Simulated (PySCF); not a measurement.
Structure problem from calculated spectra and properties.

Formula: C8H12F2.

- 1H NMR: chemical shifts (computed TMS as zero) by class: 6.50 (1 H), 5.77 (1 H), 5.54 (1 H), 5.49 (1 H), 2.12 (2 H), 2.09 (3 H), 1.24 (3 H) ppm [GIAO PBE0/pcSseg-1]
- Dipole: 3.45 D [PBE0/pcSseg-1]
- 13C NMR: chemical shifts (computed TMS as zero) by class: 158.8 (1 C), 158.7 (1 C), 128.9 (1 C), 125.2 (1 C), 119.9 (1 C), 31.9 (1 C), 25.4 (1 C), 21.3 (1 C) ppm [GIAO PBE0/pcSseg-1]
- NMR, other nuclei: isotropic shieldings of nuclei other than C and H, by class: 300 (2 F) ppm [GIAO PBE0/pcSseg-1]
- Rotational structure: rotational constants A, B, C: 2.306, 0.700, 0.633 GHz [GFN2-xTB]

Electronic properties: PySCF, gas phase, density fitting. Levels stand in brackets. The structure is a single GFN2-xTB conformer in the gas phase; no vibrational or solvent corrections. NMR classes are plain means over equivalent atoms (diastereotopic ones count apart unless rotation or inversion swaps them), as if these changed places fast.

Question: Propose a structure and show how it fits.

Answer: Numbering: `[CH2:1]=[C:2]([CH2:3][CH3:4])/[C:5]([CH3:6])=[CH:7]\[CH:8]([F:9])[F:10]`. Its formula, C8H12F2, gives 2 degrees of unsaturation: 0 rings and 2 π bonds in the structure found. 8 carbons fall into 8 classes; from least to most shielded: fully substituted alkene carbon [C2] (158.8 ppm), fully substituted alkene carbon [C5] (158.7 ppm), alkene CH carbon [C7] (128.9 ppm), terminal =CH2 carbon [C1] (125.2 ppm), CHF2 carbon [C8] (119.9 ppm), allylic carbon [C3] (31.9 ppm), allylic carbon [C6] (25.4 ppm), methyl carbon [C4] (21.3 ppm). Hydrogen classes from least to most shielded: 1 H on a CHF2 carbon, C8 (6.50 ppm), 1 H on an alkene CH carbon, C7 (5.77 ppm), 1 H on a terminal =CH2 carbon, C1 (5.54 ppm), 1 H on a terminal =CH2 carbon, C1 (5.49 ppm), 2 H on an allylic carbon, C3 (2.12 ppm), 3 H on an allylic carbon, C6 (2.09 ppm), 3 H on a methyl carbon, C4 (1.24 ppm). The other shieldings belong to: 300 ppm, fluorine of a CF2 group [F9/F10]. The optimised geometry has point group C1 and is an asymmetric top. Structure: `C=C(CC)/C(C)=C\C(F)F`. Computed isomers that give other values at the same levels: `C=C(C)[C@@H](C)[C@H]1[C@H](F)[C@@H]1F` (13C chemical shifts (computed TMS as zero) by class: 158.0 (1 C), 117.8 (1 C), 79.8 (1 C), 76.3 (1 C), 46.7 (1 C), 31.4 (1 C), 22.0 (1 C), 19.9 (1 C) ppm); `F[C@@H]1C[C@@H]2CCCC[C@@]21F` (13C chemical shifts (computed TMS as zero) by class: 98.0 (1 C), 93.5 (1 C), 32.4 (1 C), 29.9 (1 C), 26.6 (1 C), 25.4 (1 C), 23.7 (1 C), 23.7 (1 C) ppm); `CC[C@@H]1C[C@]12[C@H](F)[C@]2(C)F` (13C chemical shifts (computed TMS as zero) by class: 82.4 (1 C), 82.2 (1 C), 31.2 (1 C), 28.6 (1 C), 27.7 (1 C), 20.8 (1 C), 17.3 (1 C), 17.0 (1 C) ppm). The assignments are read from this structure; whether some other isomer fits the data as well wasn't checked.

The values belong to the conformer `[CH2:1]=[C:2]([CH2:3][CH3:4])/[C:5]([CH3:6])=[CH:7]\[CH:8]([F:9])[F:10]`: C1–C2–C3–C4 77°, C1–C2–C5–C6 -125°, C5–C7–C8–F9 142°.

Cost: 4 timed runs behind this (PBE0/pcSseg-1 NMR shielding; inputs of 22 atoms) took 24 s to 1.7 min of wall time each, on one thread of AMD EPYC 9R45 or Arm Neoverse N1 (where recorded). Some hosts were shared with other jobs.
